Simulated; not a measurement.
Born–Oppenheimer molecular dynamics of C3H10O2Si (16 atoms, charge 0, multiplicity 1). It starts from a relaxed structure.

Level of theory: RKS r2SCAN-D4/STO-3G.

```json
{"ensemble": "NVT, Langevin thermostat", "time step": "0.25 fs", "steps asked": "195", "set temperature": "50 K", "friction": "0.001 /fs", "seed": "974840"}
```

First frame:

```xyz
16
Properties=species:S:1:pos:R:3
C 0.597 -2.590 -0.599
C 0.829 -1.224 0.107
O -0.154 -0.274 -0.413
Si 0.034 1.248 0.367
C -1.181 2.363 -0.523
O -0.248 1.118 2.049
H -0.416 -2.961 -0.390
H 0.711 -2.477 -1.686
H 1.327 -3.330 -0.240
H 1.879 -0.894 -0.083
H 0.736 -1.370 1.211
H 1.399 1.738 0.283
H -2.207 1.983 -0.453
H -0.929 2.437 -1.587
H -1.170 3.376 -0.107
H -1.227 0.835 2.107
```

(1) What does the run give?

(2) What happens to the structure?

(3) How do temperature and energy run in time?

## Answers

(1) All steps were run.

```json
{
 "steps done": "195",
 "time covered": "48.75 fs",
 "mean temperature over the second half": "26 K",
 "spread of the potential energy over the second half": "0.4 meV per atom",
 "mean potential energy of the second half above the start": "3.2 meV per atom"
}
```

The mean temperature of the second half is 47 % below the set value. A run of 0.049 ps of so small a system gives no equilibrium averages. Limits of this set-up: minimal basis.

(2) The same pairs are bonded in the first frame and the last. Pairs count as bonded within 1.25 times the sum of covalent radii (0.12 Å more for H–H). Another seed would give other details.

(3) 
```csv
time (fs),T (K),potential energy less start (eV)
0.0,47,0.000
2.2,35,0.023
4.5,30,0.036
6.8,25,0.049
9.0,31,0.034
11.2,32,0.035
13.5,30,0.042
15.8,26,0.049
18.0,27,0.046
20.2,30,0.039
22.5,25,0.051
24.8,21,0.061
27.0,18,0.066
29.2,25,0.052
31.5,28,0.048
33.8,28,0.050
36.0,24,0.056
38.2,27,0.049
40.5,29,0.046
42.8,29,0.045
45.0,28,0.048
47.2,30,0.046
```

The run took 13 min on 1 thread of Arm Neoverse V1, on a shared host, peak memory 0.22 GiB.
